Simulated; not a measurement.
Final energies of [BClH]+ in kcal/mol relative to the state "singlet", each level at its own relaxed geometry (unnamed code in def2-TZVP; correlated levels with the program's default frozen cores; open shells unrestricted; singlets unrestricted at r2SCANh, unrestricted at CAM-B3LYP, restricted at MP2). These are local relaxations, not a global search.

The multiplicity alone is fixed; the levels may sit in different spatial states of the open shells.

MP2 started from a stationary point reached with r2SCANh/def2-TZVP, and so inherits that basin.

The structure taken as zero, at frozen-core MP2/def2-TZVP:

```xyz
3

B     -0.1396    -0.0075    -0.0034
Cl     1.4493     0.0780     0.0357
H     -1.3096    -0.0705    -0.0322
```
Charge +1, spin multiplicity 1.

```json
[
 {"state": "singlet", "ends at MP2 as": "bonds of the start, linear (C∞v)", "r2SCANh": "0.0", "CAM-B3LYP": "0.0", "MP2": "0.0"},
 {"state": "triplet", "ends at MP2 as": "bonds of the start, bent, 82° (Cs)", "r2SCANh": "101.7", "CAM-B3LYP": "108.8", "MP2": "___"}
]
```

Question: Estimate the withheld MP2 energies.

Answer: 
- triplet, MP2: 115.2
